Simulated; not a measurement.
Reactions of C2H8O2Si (`C[SiH2]C(O)O`).

Computed with an electronic-structure code on PBE0-D4/def2-TZVP structures; ΔE is electronic, products minus reactants. CCSD(T)/CBS adds triple-zeta CCSD(T) − MP2 to the extrapolated MP2 energy (def2 sets, frozen cores). This one scheme is used for every species. Functionals use def2-TZVPP. def2 core potentials past Kr. For Sn, Ti outer-core shells are correlated without core-valence functions, which leaves a few kJ/mol of doubt a bond. Scalar relativity is left out up to krypton. One conformer a species, not always the lowest.

```tsv
reaction	ωB97X-V (eV)	CCSD(T)/CBS(def2) (eV)
`C[SiH2]C(O)O` + `[SH][Ti]([Cl])([Cl])[Cl]` → `C[SiH2][S][Ti]([Cl])([Cl])[Cl]` + `OCO`	-1.07	-1.17
`C[SiH2]C(O)O` + `C[O][SnH2][SH]` → `C[O][SnH2][S]C` + `OC(O)[SiH3]`	0.60	0.60
`C[SiH2]C(O)O` + `NB(O)F` → `C[SiH2]OB(N)F` + `OCO`	-1.36	-1.38
`C[SiH2]C(O)O` + `C[NH][AlH2]` → `C[SiH2][N](C)[AlH2]` + `OCO`	-0.79	-0.84
`C[SiH2]C(O)O` + `[F][SnH3]` → `C[SiH2][SnH2][F]` + `OCO`	-0.54	-0.62
`C[SiH2]C(O)O` + `C#C[SiH](O)F` → `C#C[SiH](F)OC` + `OC(O)[SiH3]`	0.96	1.03
```

Largest T1 diagnostic: 0.026, for `[SH][Ti]([Cl])([Cl])[Cl]`, so its coupled-cluster energy is less sure.

Wall-clock times of runs on species here: PBE0-D4/def2-TZVP vibrational analysis (8 runs), 22 s to 3.7 min each. They ran on 2 to 4 threads of Arm Neoverse V1 (where recorded), plus one NVIDIA H100 GPU for one of the runs. Some shared hosts and GPUs; development build.
